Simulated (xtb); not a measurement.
xtb input (GFN2-xTB):

```bash
xtb mol.xyz --gfn 2 --sp --chrg -1 --uhf 0
```
mol.xyz:
```
3

Sn     0.16484965    -0.14481094     0.21959768
O      0.90798272     0.13659776    -1.48342674
F     -1.72292714     0.68308500     0.09861446
```

Output:

```
           -------------------------------------------------
          |                Calculation Setup                |
           -------------------------------------------------

           -------------------------------------------------
          |                 G F N 2 - x T B                 |
           -------------------------------------------------

        Reference                      10.1021/acs.jctc.8b01176
      * Hamiltonian:
        H0-scaling (s, p, d)           1.850000    2.230000    2.230000
        zeta-weighting                 0.500000
      * Dispersion:
        s8                             2.700000
        a1                             0.520000
        a2                             5.000000
        s9                             5.000000
      * Repulsion:
        kExp                           1.500000    1.000000
        rExp                           1.000000
      * Coulomb:
        alpha                          2.000000
        third order                    shell-resolved
        anisotropic                    true
        a3                             3.000000
        a5                             4.000000
        cn-shift                       1.200000
        cn-exp                         4.000000
        max-rad                        5.000000

          ...................................................
          :                      SETUP                      :
          :.................................................:
          :  # basis functions                  18          :
          :  # atomic orbitals                  17          :
          :  # shells                            7          :
          :  # electrons                        18          :
          :  max. iterations                   250          :
          :  Hamiltonian                  GFN2-xTB          :
          :  restarted?                      false          :
          :  GBSA solvation                  false          :
          :  PC potential                    false          :
          :  electronic temp.          300.0000000     K    :
          :  accuracy                    1.0000000          :
          :  -> integral cutoff          0.2500000E+02      :
          :  -> integral neglect         0.1000000E-07      :
          :  -> SCF convergence          0.1000000E-05 Eh   :
          :  -> wf. convergence          0.1000000E-03 e    :
          :  Broyden damping             0.4000000          :
          :  net charge                         -1          :
          :  unpaired electrons                  0          :
          ...................................................

 iter      E             dE          RMSdq      gap      omega  full diag
   1    -11.1215222 -0.111215E+02  0.276E+01    2.88       0.0  T
   2    -11.1268785 -0.535625E-02  0.111E+01    4.38       1.0  T
   3    -10.8974885  0.229390E+00  0.203E+01    2.19       1.0  T
   4    -11.1407820 -0.243294E+00  0.120E+01    3.01       1.0  T
   5    -11.1371301  0.365197E-02  0.512E+00    3.04       1.0  T
   6    -11.1803845 -0.432545E-01  0.118E+00    3.67       1.0  T
   7    -11.1803677  0.168363E-04  0.228E-01    3.65       1.0  T
   8    -11.1803819 -0.142434E-04  0.103E-01    3.68       1.0  T
   9    -11.1803810  0.964588E-06  0.950E-02    3.68       1.0  T
  10    -11.1803946 -0.136691E-04  0.672E-03    3.67       8.6  T
  11    -11.1803947 -0.605104E-08  0.249E-03    3.67      23.2  T
  12    -11.1803947 -0.989436E-08  0.312E-04    3.67     185.0  T
  13    -11.1803947 -0.524913E-10  0.983E-05    3.67     587.6  T

   *** convergence criteria satisfied after 13 iterations ***

         #    Occupation            Energy/Eh            Energy/eV
      -------------------------------------------------------------
         1        2.0000           -0.5467934             -14.8790
       ...           ...                  ...                  ...
         3        2.0000           -0.3360362              -9.1440
         4        2.0000           -0.2133757              -5.8062
         5        2.0000           -0.2124245              -5.7804
         6        2.0000           -0.2098782              -5.7111
         7        2.0000           -0.1411560              -3.8411
         8        2.0000           -0.1347348              -3.6663
         9        2.0000           -0.1238378              -3.3698 (HOMO)
        10                          0.0110998               0.3020 (LUMO)
        11                          0.0906002               2.4654
        12                          0.1438129               3.9133
        13                          0.1636432               4.4530
        14                          0.2030253               5.5246
       ...                                ...                  ...
        17                          0.5607439              15.2586
      -------------------------------------------------------------
                  HL-Gap            0.1349376 Eh            3.6718 eV
             Fermi-level           -0.0563690 Eh           -1.5339 eV

 SCC (total)                   0 d,  0 h,  0 min,  0.005 sec
 SCC setup                      ...        0 min,  0.000 sec (  3.170%)
 Dispersion                     ...        0 min,  0.000 sec (  1.014%)
 classical contributions        ...        0 min,  0.000 sec (  0.682%)
 integral evaluation            ...        0 min,  0.001 sec ( 14.047%)
 iterations                     ...        0 min,  0.003 sec ( 61.344%)
 molecular gradient             ...        0 min,  0.001 sec ( 16.552%)
 printout                       ...        0 min,  0.000 sec (  2.706%)

         :::::::::::::::::::::::::::::::::::::::::::::::::::::
         ::                     SUMMARY                     ::
         :::::::::::::::::::::::::::::::::::::::::::::::::::::
         :: total energy             -11.176464473337 Eh    ::
         :: gradient norm              0.046413406902 Eh/a0 ::
         :: HOMO-LUMO gap              3.671837858177 eV    ::
         ::.................................................::
         :: SCC energy               -11.180394653017 Eh    ::
         :: -> isotropic ES            0.221505585081 Eh    ::
         :: -> anisotropic ES          0.013258784503 Eh    ::
         :: -> anisotropic XC         -0.003272885796 Eh    ::
         :: -> dispersion             -0.001446877606 Eh    ::
         :: repulsion energy           0.003930179680 Eh    ::
         :: add. restraining           0.000000000000 Eh    ::
         :: total charge              -1.000000000000 e     ::
         :::::::::::::::::::::::::::::::::::::::::::::::::::::

           -------------------------------------------------
          |                Property Printout                |
           -------------------------------------------------

    * Orbital Energies and Occupations

         #    Occupation            Energy/Eh            Energy/eV
      -------------------------------------------------------------
         1        2.0000           -0.5467934             -14.8790
         2        2.0000           -0.4762892             -12.9605
         3        2.0000           -0.3360362              -9.1440
         4        2.0000           -0.2133757              -5.8062
         5        2.0000           -0.2124245              -5.7804
         6        2.0000           -0.2098782              -5.7111
         7        2.0000           -0.1411560              -3.8411
         8        2.0000           -0.1347348              -3.6663
         9        2.0000           -0.1238378              -3.3698 (HOMO)
        10                          0.0110998               0.3020 (LUMO)
        11                          0.0906002               2.4654
Note: The following floating-point exceptions are signalling: IEEE_DENORMAL
normal termination of xtb
        12                          0.1438129               3.9133
        13                          0.1636432               4.4530
        14                          0.2030253               5.5246
        15                          0.2376526               6.4669
        16                          0.3158041               8.5935
        17                          0.5607439              15.2586
      -------------------------------------------------------------
                  HL-Gap            0.1349376 Eh            3.6718 eV
             Fermi-level           -0.0563690 Eh           -1.5339 eV

     #   Z          covCN         q      C6AA      α(0)
     1  50 Sn       1.471     0.271   465.558    46.620
     2   8 O        0.776    -0.720    29.311     7.256
     3   9 F        0.695    -0.551    15.600     4.663

 Mol. C6AA /au·bohr⁶  :        916.112155
 Mol. C8AA /au·bohr⁸  :      77761.609449
 Mol. α(0) /au        :         58.539748

Wiberg/Mayer (AO) data.
largest (>0.10) Wiberg bond orders for each atom

 ---------------------------------------------------------------------------
     #   Z sym  total        # sym  WBO       # sym  WBO       # sym  WBO
 ---------------------------------------------------------------------------
     1  50 Sn   2.714 --     2 O    1.946     3 F    0.769
     2   8 O    1.988 --     1 Sn   1.946
     3   9 F    0.811 --     1 Sn   0.769
 ---------------------------------------------------------------------------

Topologies differ in total number of bonds
Writing topology from bond orders to xtbtopo.mol

molecular dipole:
                 x           y           z       tot (Debye)
 q only:        0.644      -0.972       2.028
   full:        0.581      -1.156       2.635       7.462
molecular quadrupole (traceless):
                xx          xy          yy          xz          yz          zz
 q only:       -4.649       2.963       5.837       5.748       0.536      -1.187
  q+dip:       -5.295       3.182       6.230       6.384       0.326      -0.935
   full:       -5.460       4.098       8.967       8.250       1.688      -3.507

           -------------------------------------------------
          | TOTAL ENERGY              -11.176464473337 Eh   |
          | GRADIENT NORM               0.046413406902 Eh/α |
          | HOMO-LUMO GAP               3.671837858177 eV   |
           -------------------------------------------------

------------------------------------------------------------------------
------------------------------------------------------------------------
 total:
 SCF:
```
